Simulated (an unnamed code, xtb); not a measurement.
One start relaxed at several levels (xtb for GFN2-xTB, else the unnamed code in def2-TZVP; correlated levels with the program's default frozen cores; the unnamed code runs unrestricted): NH4, start shape: seesaw.

```xyz
5

N      0.1677    -0.1022     0.0219
H      0.4730     0.5451     0.7032
H     -0.1377    -0.7494    -0.6594
H      0.1155     0.6248    -0.6453
H     -0.6188    -0.3182     0.5796
```
Charge 0, spin multiplicity 2.

The start has about C2v symmetry, which a relaxation tends to keep; saddle points are then followed down their imaginary modes, and whether a run stops on one can hang on numerical noise. Bonds are judged by distance (1.2 times the sum of covalent radii, 1.32 for bridging hydrogen, 1.5 where pieces are held stiffly; atoms across a flat four-ring of two O, N, S or halogen bridges, and doubly bridged s-block atoms, are not joined).

The multiplicity alone is fixed; the levels may sit in different spatial states.

```json
[
 {"level": "GFN2-xTB", "first stationary point": "first-order saddle, 1941i cm⁻¹", "lowering from it (kcal/mol)": "26.3", "final structure": "complex of H3N + H (closest contact N···H 2.0 Å), N.[H]", "point group": "C3v", "N–H bonds (Å)": "1.009", "lowest mode (cm⁻¹)": "260", "rough cost (core-s, shared machine)": "-"},
 {"level": "HF", "first stationary point": "minimum", "lowering from it (kcal/mol)": "0.0", "final structure": "same bonds, tetrahedral", "point group": "Td", "N–H bonds (Å)": "1.029", "lowest mode (cm⁻¹)": "1398", "rough cost (core-s, shared machine)": "4"},
 {"level": "MP2", "first stationary point": "minimum", "lowering from it (kcal/mol)": "0.0", "final structure": "same bonds, tetrahedral", "point group": "Td", "N–H bonds (Å)": "1.053", "lowest mode (cm⁻¹)": "1232", "rough cost (core-s, shared machine)": "20"},
 {"level": "CCSD(T)", "first stationary point": "minimum", "lowering from it (kcal/mol)": "0.0", "final structure": "same bonds, tetrahedral", "point group": "Td", "N–H bonds (Å)": "?", "lowest mode (cm⁻¹)": "?", "rough cost (core-s, shared machine)": "100"}
]
```

Question: Estimate the withheld CCSD(T) entries.

Answer: 
- CCSD(T), N–H bonds (Å): 1.055
- CCSD(T), lowest mode (cm⁻¹): 1240

GFN2-xTB: Another start of this set ends 1.34 kcal/mol lower at this level (H3N + H, closest contact H···H 2.14 Å; C3v).
GFN2-xTB: This xTB method has no spin polarisation; the multiplicity only sets the occupations.
GFN2-xTB: At the end point: Which piece holds the spin is not read from the run.
HF: Another start of this set ends 21.5 kcal/mol lower at this level (H3N + H, closest contact H···H 4.35 Å; Cs).
HF: At the end point <S²> = 0.75.
MP2: Another start of this set ends 11.6 kcal/mol lower at this level (H3N + H, closest contact N···H 3.81 Å; Cs).
MP2, CCSD(T): At the end point <S²> of the reference = 0.75.
CCSD(T): Another start of this set ends 9.72 kcal/mol lower at this level (H3N + H, closest contact H···H 3.73 Å; Cs).
